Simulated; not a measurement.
At+, configuration [Hg] 6p4 (the NIST ground configuration).

Method: Dirac Kohn-Sham, PBEsol, spin-unpolarised, spherical densities, point nucleus; open shells are shared between the two j in proportion to 2j + 1; speed of light set to 1370.36 atomic units (10 times the physical value, a model run); computed with a radial shooting solver on a logarithmic mesh with Libxc functionals.

Energy parts (hartree):
part                       energy
total                 -21278.9535
kinetic                21300.7244
electron-nucleus      -50591.0527
Hartree                 8390.5854
exchange-correlation    -379.2106

Orbitals (lengths in bohr, moments of r in powers of bohr; <r^-3> diverges for s and p1/2; r(max) is where P^2 peaks; r(90%) holds 90 % of the orbital's charge):
[
 {"orbital": "1s1/2", "occ.": "2", "eigenvalue (hartree)": "-3131.963", "r(max)": "0.01180", "<r^-3>": "-", "<1/r>": "84.59", "r(90%)": "0.0316", "small-component weight": "9.50e-04"},
 {"orbital": "2s1/2", "occ.": "2", "eigenvalue (hartree)": "-533.1046", "r(max)": "0.06401", "<r^-3>": "-", "<1/r>": "19.99", "r(90%)": "0.114", "small-component weight": "2.12e-04"},
 {"orbital": "2p1/2", "occ.": "2", "eigenvalue (hartree)": "-514.1887", "r(max)": "0.04956", "<r^-3>": "-", "<1/r>": "20.03", "r(90%)": "0.102", "small-component weight": "2.13e-04"},
 {"orbital": "2p3/2", "occ.": "4", "eigenvalue (hartree)": "-513.4587", "r(max)": "0.04963", "<r^-3>": "21990", "<1/r>": "19.99", "r(90%)": "0.102", "small-component weight": "2.13e-04"},
 {"orbital": "3s1/2", "occ.": "2", "eigenvalue (hartree)": "-129.5970", "r(max)": "0.1741", "<r^-3>": "-", "<1/r>": "7.801", "r(90%)": "0.273", "small-component weight": "7.24e-05"},
 {"orbital": "3p1/2", "occ.": "2", "eigenvalue (hartree)": "-120.5139", "r(max)": "0.1634", "<r^-3>": "-", "<1/r>": "7.762", "r(90%)": "0.265", "small-component weight": "7.19e-05"},
 {"orbital": "3p3/2", "occ.": "4", "eigenvalue (hartree)": "-120.3522", "r(max)": "0.1635", "<r^-3>": "4883", "<1/r>": "7.751", "r(90%)": "0.265", "small-component weight": "7.19e-05"},
 {"orbital": "3d3/2", "occ.": "4", "eigenvalue (hartree)": "-103.3964", "r(max)": "0.1279", "<r^-3>": "879.2", "<1/r>": "7.693", "r(90%)": "0.239", "small-component weight": "7.10e-05"},
 {"orbital": "3d5/2", "occ.": "6", "eigenvalue (hartree)": "-103.3523", "r(max)": "0.1279", "<r^-3>": "877.4", "<1/r>": "7.690", "r(90%)": "0.239", "small-component weight": "7.10e-05"},
 {"orbital": "4s1/2", "occ.": "2", "eigenvalue (hartree)": "-30.21118", "r(max)": "0.3842", "<r^-3>": "-", "<1/r>": "3.465", "r(90%)": "0.580", "small-component weight": "2.48e-05"},
 {"orbital": "4p1/2", "occ.": "2", "eigenvalue (hartree)": "-26.16102", "r(max)": "0.3819", "<r^-3>": "-", "<1/r>": "3.383", "r(90%)": "0.588", "small-component weight": "2.39e-05"},
 {"orbital": "4p3/2", "occ.": "4", "eigenvalue (hartree)": "-26.12130", "r(max)": "0.3822", "<r^-3>": "1202", "<1/r>": "3.380", "r(90%)": "0.589", "small-component weight": "2.39e-05"},
 {"orbital": "4d3/2", "occ.": "4", "eigenvalue (hartree)": "-18.62244", "r(max)": "0.3717", "<r^-3>": "195.1", "<1/r>": "3.213", "r(90%)": "0.606", "small-component weight": "2.20e-05"},
 {"orbital": "4d5/2", "occ.": "6", "eigenvalue (hartree)": "-18.61274", "r(max)": "0.3718", "<r^-3>": "194.6", "<1/r>": "3.212", "r(90%)": "0.606", "small-component weight": "2.20e-05"},
 {"orbital": "4f5/2", "occ.": "6", "eigenvalue (hartree)": "-8.37065", "r(max)": "0.3232", "<r^-3>": "46.46", "<1/r>": "2.928", "r(90%)": "0.641", "small-component weight": "1.87e-05"},
 {"orbital": "4f7/2", "occ.": "8", "eigenvalue (hartree)": "-8.36811", "r(max)": "0.3233", "<r^-3>": "46.43", "<1/r>": "2.927", "r(90%)": "0.642", "small-component weight": "1.87e-05"},
 {"orbital": "5s1/2", "occ.": "2", "eigenvalue (hartree)": "-5.78728", "r(max)": "0.8197", "<r^-3>": "-", "<1/r>": "1.524", "r(90%)": "1.25", "small-component weight": "7.00e-06"},
 {"orbital": "5p1/2", "occ.": "2", "eigenvalue (hartree)": "-4.35678", "r(max)": "0.8556", "<r^-3>": "-", "<1/r>": "1.425", "r(90%)": "1.34", "small-component weight": "6.22e-06"},
 {"orbital": "5p3/2", "occ.": "4", "eigenvalue (hartree)": "-4.34868", "r(max)": "0.8562", "<r^-3>": "245.3", "<1/r>": "1.423", "r(90%)": "1.34", "small-component weight": "6.21e-06"},
 {"orbital": "5d3/2", "occ.": "4", "eigenvalue (hartree)": "-1.96165", "r(max)": "0.9597", "<r^-3>": "29.53", "<1/r>": "1.185", "r(90%)": "1.63", "small-component weight": "4.44e-06"},
 {"orbital": "5d5/2", "occ.": "6", "eigenvalue (hartree)": "-1.96019", "r(max)": "0.9599", "<r^-3>": "29.45", "<1/r>": "1.184", "r(90%)": "1.63", "small-component weight": "4.44e-06"},
 {"orbital": "6s1/2", "occ.": "2", "eigenvalue (hartree)": "-0.85366", "r(max)": "1.913", "<r^-3>": "-", "<1/r>": "0.5911", "r(90%)": "3.09", "small-component weight": "1.26e-06"},
 {"orbital": "6p1/2", "occ.": "1.33333", "eigenvalue (hartree)": "-0.53294", "r(max)": "2.189", "<r^-3>": "-", "<1/r>": "0.4994", "r(90%)": "3.69", "small-component weight": "8.90e-07"},
 {"orbital": "6p3/2", "occ.": "2.66667", "eigenvalue (hartree)": "-0.53201", "r(max)": "2.191", "<r^-3>": "28.29", "<1/r>": "0.4989", "r(90%)": "3.69", "small-component weight": "8.89e-07"}
]

The highest occupied level is 6p3/2 at -14.477 eV. The density falls to 0.001 e/bohr^3 at r = 4.40 bohr.

The run behind this took 0.21 s (wall time) on one thread (processor not recorded).
